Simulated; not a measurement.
Values are calculated unless marked as measured or tabulated.
Species: Cf3+. Configuration: [Rn] 5f9. Level of theory: Dirac Kohn-Sham, LDA (Slater exchange, Perdew-Wang correlation), spin-unpolarised, spherical densities, finite nucleus; open shells fill j = l - 1/2 first; Fermi nuclear charge, rms radius 5.84 fm (estimated from 0.836 A^(1/3) + 0.57 fm) (a radial shooting solver on a logarithmic mesh with Libxc functionals).

Unscreened Slater integrals over Kohn-Sham orbitals (eV). Large and small components are both included.

| integral | value |
|---|---|
| F0(5f7/2,5f7/2) | 21.633 |
| F2(5f7/2,5f7/2) | 10.681 |
| F4(5f7/2,5f7/2) | 6.9524 |
| F6(5f7/2,5f7/2) | 5.0967 |
| F0(5f7/2,5f5/2) | 21.933 |
| F2(5f7/2,5f5/2) | 10.836 |
| F4(5f7/2,5f5/2) | 7.0579 |
| G2(5f7/2,5f5/2) | 10.820 |
| G4(5f7/2,5f5/2) | 7.0491 |
| G6(5f7/2,5f5/2) | 5.1699 |
| F0(5f7/2,6p3/2) | 16.727 |
| F2(5f7/2,6p3/2) | 7.2163 |
| G2(5f7/2,6p3/2) | 4.5661 |
| G4(5f7/2,6p3/2) | 3.3920 |
| F0(5f7/2,6p1/2) | 18.682 |
| G4(5f7/2,6p1/2) | 4.6754 |
| F0(5f5/2,5f5/2) | 22.244 |
| F2(5f5/2,5f5/2) | 11.007 |
| F4(5f5/2,5f5/2) | 7.1759 |
| F0(5f5/2,6p3/2) | 16.849 |
| F2(5f5/2,6p3/2) | 7.1433 |
| G2(5f5/2,6p3/2) | 4.3639 |
| G4(5f5/2,6p3/2) | 3.2655 |
| F0(5f5/2,6p1/2) | 18.855 |
| G2(5f5/2,6p1/2) | 6.2844 |
| F0(6p3/2,6p3/2) | 14.680 |
| F2(6p3/2,6p3/2) | 8.0471 |
| F0(6p3/2,6p1/2) | 15.719 |
| G2(6p3/2,6p1/2) | 7.9365 |
| F0(6p1/2,6p1/2) | 17.140 |

The run behind this took 0.15 s on one thread (processor not recorded).
